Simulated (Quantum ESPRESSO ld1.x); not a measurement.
Results of a calculation; reference values are marked as such.
Isoelectronic series with 43 electrons, each ion in its NIST ground configuration. Level of theory: Dirac Kohn-Sham, PW91, spin-unpolarised, spherical densities, point nucleus; open shells fill j = l - 1/2 first (ld1.x of Quantum ESPRESSO 7.5). Total energies (hartree) and orbital eigenvalues (hartree) (* marks an orbital that is empty in some or all of the ions):

| ion | configuration | E (hartree) | 5s1/2* | 4f7/2* | 4f5/2* | 4d5/2 | 4d3/2 |
|---|---|---|---|---|---|---|---|
| Er25+ | [Kr] 4d7 | -12822.65 | -22.2351 | -26.1649 | -26.2589 | -32.2799 | -32.6784 |
| Yb27+ | [Kr] 4d7 | -13735.16 | -25.2737 | -30.1428 | -30.2588 | -36.6409 | -37.1138 |
| Hf29+ | [Kr] 4d7 | -14684.56 | -28.5043 | -34.3747 | -34.5162 | -41.2567 | -41.8137 |
| W31+ | [Kr] 4d7 | -15671.64 | -31.9295 | -38.8597 | -39.0303 | -46.1271 | -46.7787 |
| Os33+ | [Kr] 4d7 | -16697.25 | -35.5523 | -43.5969 | -43.8005 | -51.2519 | -52.0094 |
| Pt35+ | [Kr] 4d7 | -17762.31 | -39.3758 | -48.5853 | -48.8264 | -56.6311 | -57.5067 |
| Hg37+ | [Kr] 4d7 | -18867.83 | -43.4036 | -53.8245 | -54.1077 | -62.2646 | -63.2714 |
| Pb39+ | [Kr] 4d7 | -20014.90 | -47.6396 | -59.3137 | -59.6442 | -68.1524 | -69.3045 |
| Po41+ | [Kr] 4d7 | -21204.71 | -52.0879 | -65.0526 | -65.4357 | -74.2947 | -75.6072 |
| Rn43+ | [Kr] 4d7 | -22438.57 | -56.7534 | -71.0408 | -71.4822 | -80.6915 | -82.1806 |
| Ra45+ | [Kr] 4d7 | -23717.91 | -61.6410 | -77.2777 | -77.7838 | -87.3431 | -89.0261 |

Cost: 11 timed runs behind this took 1.1 to 2 s of wall time each (median 1.6 s), on one thread (processor not recorded).
